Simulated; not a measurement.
Pd, configuration [Kr] 4d10.

All-electron calculation, scalar-relativistic Kohn-Sham, RPBE, spin-polarised, spherical densities, point nucleus. Program: a radial shooting solver on a logarithmic mesh with Libxc functionals.

Energy parts (eV):
total: -137314.055
kinetic: 142431.040
electron-nucleus: -331810.380
Hartree: 55990.002
exchange-correlation: -3924.718

Orbitals (lengths in bohr, moments of r in powers of bohr; r(max) is where P^2 peaks):
\begin{tabular}{lrrrrr}
orbital & occ. & eigenvalue (eV) & <1/r> & r(max) & <r^4> \\ \hline
1s & 2 & -24167.76 & 48.24 & 0.02065 & 4.881e-06 \\
2s & 2 & -3528.429 & 10.94 & 0.1168 & 0.0008746 \\
2p & 6 & -3162.911 & 10.58 & 0.09340 & 0.0006271 \\
3s & 2 & -636.1034 & 3.828 & 0.3418 & 0.04154 \\
3p & 6 & -515.9766 & 3.646 & 0.3350 & 0.04470 \\
3d & 10 & -325.3706 & 3.419 & 0.2824 & 0.04384 \\
4s & 2 & -85.2479 & 1.452 & 0.8517 & 1.571 \\
4p & 6 & -51.1217 & 1.297 & 0.9108 & 2.524 \\
4d & 10 & -3.9649 & 0.8814 & 1.100 & 29.06 \\
5s & 0 & -3.2305 & 0.3647 & 2.695 & 398.6 \\
\end{tabular}

The highest occupied level is 4d at -3.965 eV. Summed over all electrons, <r^2> = 45.21 bohr^2, which gives a Langevin (diamagnetic) susceptibility term of -35.8 x 10^-6 cm^3/mol. For comparison, the ionisation energy in NIST's Atomic Spectra Database is 8.337 eV (measured). In exact Kohn-Sham theory the highest level is minus the ionisation energy, but local and semilocal functionals leave it too shallow, through self-interaction and a potential that decays too fast; potentials with the right tail come closer. The density falls to 0.001 e/bohr^3 at r = 4.08 bohr.

Timing: the run behind this needed 0.24 s of wall time on one thread (processor not recorded).
